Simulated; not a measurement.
**Nudged elastic band run: C$_{2}$H$_{11}$BOSi$_{2}$**

The input (input.yaml):

```yaml
crystal:
  periodic: [false, false, false]
  atoms:
    - { symbol: B, position_ang: [-2.262102, -0.97604, 0.681921] }
    - { symbol: C, position_ang: [-1.044628, -1.458608, -0.115264] }
    - { symbol: Si, position_ang: [0.345081, -0.239221, 0.434145] }
    - { symbol: C, position_ang: [1.931329, -0.809115, -0.42156] }
    - { symbol: Si, position_ang: [-0.164019, 1.918045, -0.107436] }
    - { symbol: O, position_ang: [1.187953, 3.013431, -0.065631] }
    - { symbol: H, position_ang: [-2.478867, -1.388971, 1.766851] }
    - { symbol: H, position_ang: [-2.944713, -0.106365, 0.26473] }
    - { symbol: H, position_ang: [-1.128233, -1.351972, -1.211596] }
    - { symbol: H, position_ang: [-0.681863, -2.47094, 0.136465] }
    - { symbol: H, position_ang: [0.541304, -0.393696, 1.871482] }
    - { symbol: H, position_ang: [2.175235, -1.850475, -0.152893] }
    - { symbol: H, position_ang: [1.841032, -0.758929, -1.519668] }
    - { symbol: H, position_ang: [2.785991, -0.177642, -0.12311] }
    - { symbol: H, position_ang: [-0.806913, 1.923382, -1.425879] }
    - { symbol: H, position_ang: [-1.104065, 2.476442, 0.854785] }
    - { symbol: H, position_ang: [1.788576, 2.650375, -0.827142] }
basis:
  gaussian: { orbitals: STO-3G }
hamiltonian:
  xc: pbe
  dispersion: d4
neb:
  order_check: false
  images: 5
  f_tol: 0.05
  max_iterations: 45
  final_atoms:
    - { symbol: B, position_ang: [-1.66943984, -1.79320514, 0.96599806] }
    - { symbol: C, position_ang: [-1.45458976, -0.96568459, -0.30342993] }
    - { symbol: Si, position_ang: [0.05795995, 0.04078767, 0.35415394] }
    - { symbol: C, position_ang: [1.63865401, -0.90412845, -0.05493139] }
    - { symbol: Si, position_ang: [0.01977019, 2.12629793, -0.57542219] }
    - { symbol: O, position_ang: [1.38298803, 3.1274129, -0.17247916] }
    - { symbol: H, position_ang: [-1.03043726, -2.76611865, 1.16077363] }
    - { symbol: H, position_ang: [-2.40349821, -1.4188325, 1.81056774] }
    - { symbol: H, position_ang: [-2.25949089, -0.2625768, -0.57656324] }
    - { symbol: H, position_ang: [-1.10216083, -1.50801411, -1.19734347] }
    - { symbol: H, position_ang: [-0.02822089, 0.144569, 1.80986003] }
    - { symbol: H, position_ang: [1.62056147, -1.91330418, 0.3892194] }
    - { symbol: H, position_ang: [1.77062945, -1.02097431, -1.143712] }
    - { symbol: H, position_ang: [2.52774083, -0.38235165, 0.33830037] }
    - { symbol: H, position_ang: [-0.1201983, 1.97981538, -2.02781989] }
    - { symbol: H, position_ang: [-1.13190777, 2.86920296, -0.08184113] }
    - { symbol: H, position_ang: [2.16273783, 2.64680555, -0.65513077] }
  initial_path:
    images:
      - { positions_ang: [[-2.262102, -0.97604, 0.681921], [-1.044628, -1.458608, -0.115264], [0.345081, -0.239221, 0.434145], [1.931329, -0.809115, -0.42156], [-0.164019, 1.918045, -0.107436], [1.187953, 3.013431, -0.065631], [-2.478867, -1.388971, 1.766851], [-2.944713, -0.106365, 0.26473], [-1.128233, -1.351972, -1.211596], [-0.681863, -2.47094, 0.136465], [0.541304, -0.393696, 1.871482], [2.175235, -1.850475, -0.152893], [1.841032, -0.758929, -1.519668], [2.785991, -0.177642, -0.12311], [-0.806913, 1.923382, -1.425879], [-1.104065, 2.476442, 0.854785], [1.788576, 2.650375, -0.827142]] }
      - { positions_ang: [[-2.17196584, -1.20204511, 0.78949818], [-1.1291435, -1.31567461, -0.15166304], [0.2761356, -0.16138233, 0.39711982], [1.8938686, -0.81195328, -0.35888926], [-0.09193119, 1.95903808, -0.24965013], [1.26192809, 3.00247506, -0.0473105], [-2.13413855, -1.70909315, 1.76860909], [-3.0086372, -0.51031138, 0.59222812], [-1.40891763, -1.03338896, -1.06156921], [-0.76486264, -2.27067599, -0.19327547], [0.41631227, -0.238143, 1.85748657], [2.0595125, -1.84563828, -0.03556404], [1.7943817, -0.78750207, -1.47149507], [2.72013606, -0.18708664, -0.04505843], [-0.5280623, 1.93183153, -1.61072029], [-1.12839618, 2.56279269, 0.55808256], [1.92487821, 2.61645843, -0.69762892]] }
      - { positions_ang: [[-2.08182967, -1.42805022, 0.89707537], [-1.21365901, -1.17274121, -0.18806208], [0.20719021, -0.08354367, 0.36009464], [1.8564082, -0.81479156, -0.29621852], [-0.01984339, 2.00003116, -0.39186425], [1.33590319, 2.99151911, -0.02899], [-1.78941011, -2.02921529, 1.77036717], [-3.07256141, -0.91425776, 0.91972625], [-1.68960225, -0.71480592, -0.91154242], [-0.84786228, -2.07041198, -0.52301593], [0.29132054, -0.08259, 1.84349114], [1.94379, -1.84080157, 0.08176493], [1.7477314, -0.81607514, -1.42332214], [2.65428112, -0.19653127, 0.03299315], [-0.2492116, 1.94028106, -1.79556158], [-1.15272737, 2.64914338, 0.26138012], [2.06118042, 2.58254186, -0.56811584]] }
      - { positions_ang: [[-1.99169351, -1.65405533, 1.00465255], [-1.29817451, -1.02980782, -0.22446112], [0.13824481, -0.005705, 0.32306946], [1.8189478, -0.81762983, -0.23354778], [0.05224442, 2.04102424, -0.53407838], [1.40987828, 2.98056317, -0.0106695], [-1.44468166, -2.34933744, 1.77212526], [-3.13648561, -1.31820414, 1.24722437], [-1.97028688, -0.39622288, -0.76151563], [-0.93086192, -1.87014797, -0.8527564], [0.16632881, 0.072963, 1.82949572], [1.8280675, -1.83596485, 0.19909389], [1.7010811, -0.8446482, -1.37514921], [2.58842619, -0.20597591, 0.11104472], [0.02963909, 1.94873059, -1.98040287], [-1.17705855, 2.73549407, -0.03532231], [2.19748264, 2.5486253, -0.43860277]] }
      - { positions_ang: [[-1.88427562, -1.7004386, 0.99176772], [-1.35031293, -1.00843341, -0.25078406], [0.11148319, 0.00979256, 0.33343095], [1.75884987, -0.84646271, -0.17400898], [0.04141967, 2.06944881, -0.54785965], [1.40091487, 3.02951308, -0.06460605], [-1.3066002, -2.48826451, 1.56834138], [-2.89215648, -1.35174693, 1.4350055], [-2.06668821, -0.35167418, -0.69986483], [-0.98796156, -1.74943669, -0.96761876], [0.10147891, 0.09683167, 1.82295049], [1.75889882, -1.86174463, 0.26246906], [1.72426388, -0.90342357, -1.29800347], [2.56819773, -0.26476782, 0.1867966], [-0.0203067, 1.95909219, -1.99620854], [-1.16200829, 2.7800637, -0.05082858], [2.18590103, 2.58135205, -0.51077877]] }
      - { positions_ang: [[-1.77685773, -1.74682187, 0.97888289], [-1.40245134, -0.987059, -0.27710699], [0.08472157, 0.02529011, 0.34379244], [1.69875194, -0.87529558, -0.11447019], [0.03059493, 2.09787337, -0.56164092], [1.39195145, 3.07846299, -0.1185426], [-1.16851873, -2.62719158, 1.36455751], [-2.64782735, -1.38528971, 1.62278662], [-2.16308955, -0.30712549, -0.63821404], [-1.04506119, -1.6287254, -1.08248111], [0.03662901, 0.12070033, 1.81640526], [1.68973015, -1.8875244, 0.32584423], [1.74744666, -0.96219894, -1.22085774], [2.54796928, -0.32355973, 0.26254849], [-0.0702525, 1.96945378, -2.01201422], [-1.14695803, 2.82463333, -0.06633486], [2.17431943, 2.6140788, -0.58295477]] }
      - { positions_ang: [[-1.66943984, -1.79320514, 0.96599806], [-1.45458976, -0.96568459, -0.30342993], [0.05795995, 0.04078767, 0.35415394], [1.63865401, -0.90412845, -0.05493139], [0.01977019, 2.12629793, -0.57542219], [1.38298803, 3.1274129, -0.17247916], [-1.03043726, -2.76611865, 1.16077363], [-2.40349821, -1.4188325, 1.81056774], [-2.25949089, -0.2625768, -0.57656324], [-1.10216083, -1.50801411, -1.19734347], [-0.02822089, 0.144569, 1.80986003], [1.62056147, -1.91330418, 0.3892194], [1.77062945, -1.02097431, -1.143712], [2.52774083, -0.38235165, 0.33830037], [-0.1201983, 1.97981538, -2.02781989], [-1.13190777, 2.86920296, -0.08184113], [2.16273783, 2.64680555, -0.65513077]] }
```

Launched with:

```bash
$ dft run input.yaml --threads 1 --pin off --max-ram 2048MiB --backend cpu --events-out ev --progress --plain --runs-dir out
```

Output, in part (warnings, iteration lines, the closing report on the highest movable image, with atoms numbered from 0):

```
NEB end point (image 0): max|allowed force component| = 1.428e-2 eV/Å (the criterion of neb.relax_end_points is 1.000e-2)
NEB end point (image 6): max|allowed force component| = 1.227e-2 eV/Å (the criterion of neb.relax_end_points is 1.000e-2)
NEB iter   1: max|band force component| = 5.225e0 eV/Å  barrier→ = 1.4280 eV  barrier← = 1.4790 eV  Δτ_max = 0.1959 Å  (161 SCF iters)
NEB iter   2: max|band force component| = 9.796e-1 eV/Å  barrier→ = 0.2625 eV  barrier← = 0.3134 eV  Δτ_max = 0.1992 Å  (120 SCF iters)
NEB iter   3: max|band force component| = 1.604e0 eV/Å  barrier→ = 0.2182 eV  barrier← = 0.2692 eV  Δτ_max = 0.1007 Å  (123 SCF iters)
NEB iter   4: max|band force component| = 4.393e-1 eV/Å  barrier→ = 0.0965 eV  barrier← = 0.1474 eV  CI = image 3  Δτ_max = 0.0910 Å  (120 SCF iters)
NEB iter   5: max|band force component| = 1.318e-1 eV/Å  barrier→ = 0.0625 eV  barrier← = 0.1135 eV  CI = image 3  Δτ_max = 0.1431 Å  (125 SCF iters)
NEB iter   6: max|band force component| = 1.677e-1 eV/Å  barrier→ = 0.0382 eV  barrier← = 0.0892 eV  CI = image 3  Δτ_max = 0.0717 Å  (119 SCF iters)
NEB iter   7: max|band force component| = 1.203e-1 eV/Å  barrier→ = 0.0266 eV  barrier← = 0.0775 eV  CI = image 3  Δτ_max = 0.1433 Å  (120 SCF iters)
NEB iter   8: max|band force component| = 9.926e-2 eV/Å  barrier→ = 0.0082 eV  barrier← = 0.0591 eV  CI = image 3  Δτ_max = 0.1432 Å  (113 SCF iters)
NEB iter   9: max|band force component| = 1.375e-1 eV/Å  barrier→ = 0.0021 eV  barrier← = 0.0531 eV  CI = image 1  Δτ_max = 0.0715 Å  (113 SCF iters)
NEB iter  10: max|band force component| = 1.703e-1 eV/Å  barrier→ = 0.0021 eV  barrier← = 0.0531 eV  CI = image 1  Δτ_max = 0.0362 Å  (104 SCF iters)
NEB iter  11: max|band force component| = 2.742e-1 eV/Å  barrier→ = 0.0021 eV  barrier← = 0.0531 eV  CI = image 1  Δτ_max = 0.0179 Å  (103 SCF iters)
NEB iter  12: max|band force component| = 6.463e-2 eV/Å  barrier→ = 0.0021 eV  barrier← = 0.0531 eV  CI = image 1  Δτ_max = 0.0264 Å  (106 SCF iters)
NEB iter  13: max|band force component| = 2.774e-2 eV/Å  barrier→ = 0.0021 eV  barrier← = 0.0531 eV  CI = image 1  Δτ_max = 0.0000 Å  (219 SCF iters)
Total energy: -20472.32586585 eV, -752.3440989293 hartree
Atom 0 at    -2.212036    -1.110206     0.821961 Å, force     0.001637     0.007741     0.008396 eV/Å
Atom 1 at    -1.102133    -1.375779    -0.201779 Å, force     0.004578    -0.001048    -0.002136 eV/Å
Atom 2 at     0.301913    -0.194664     0.397521 Å, force    -0.001922    -0.002682    -0.002019 eV/Å
Atom 3 at     1.914136    -0.834405    -0.352927 Å, force     0.001640     0.001400     0.000176 eV/Å
Atom 4 at    -0.136938     1.955457    -0.224550 Å, force     0.000165    -0.000731    -0.000026 eV/Å
Atom 5 at     1.206306     3.049975    -0.060934 Å, force     0.001619     0.001024    -0.001190 eV/Å
Atom 6 at    -2.283847    -1.745887     1.814452 Å, force    -0.001809    -0.001464    -0.001443 eV/Å
Atom 7 at    -2.952436    -0.199852     0.682090 Å, force    -0.002264    -0.004008    -0.003809 eV/Å
Atom 8 at    -1.332843    -1.080581    -1.240694 Å, force    -0.000700     0.000154    -0.001496 eV/Å
Atom 9 at    -0.680549    -2.396258    -0.188022 Å, force    -0.000230    -0.000043    -0.000028 eV/Å
Atom 10 at     0.424975    -0.308151     1.847611 Å, force    -0.000551     0.000287    -0.000093 eV/Å
Atom 11 at     2.112568    -1.872945    -0.039323 Å, force    -0.000438     0.000233     0.000580 eV/Å
Atom 12 at     1.883244    -0.817484    -1.455295 Å, force    -0.000007    -0.000195    -0.000118 eV/Å
Atom 13 at     2.770299    -0.217976    -0.028488 Å, force    -0.000627    -0.000568     0.000052 eV/Å
Atom 14 at    -0.640425     1.940335    -1.602526 Å, force    -0.002124    -0.000533     0.001210 eV/Å
Atom 15 at    -1.170597     2.530324     0.625583 Å, force     0.001710     0.000483     0.001174 eV/Å
Atom 16 at     1.879459     2.677801    -0.754480 Å, force    -0.000677    -0.000051     0.000770 eV/Å
Dipole moment:     0.338351    -0.095958    -0.301349 e Å
```

The run converged. The top lies less than 8 meV above the higher end, about what the thresholds resolve: that end is a shoulder or a very shallow well. A vibrational analysis at the climbing image gives no mode beyond 40i cm⁻¹: the surface is too flat there to confirm a saddle point. Limits of this set-up: minimal basis.

Final band (atoms are numbered from 1 in the order of the input):

```
image  path coordinate (Å)  energy (kcal/mol)  dihedral H9–C2–Si3–H11 (°)
    0                 0.00                0.0                        -177
    1                 0.92                0.0                         166
    2                 1.72                0.0                         151
    3                 2.53               -0.3                         137
    4                 3.33               -0.7                         122
    5                 4.13               -1.1                         107
    6                 4.93               -1.2                          93
```

The run took 4 min on 1 thread of Arm Neoverse V2, with other jobs on the host, peak memory 0.11 GiB.
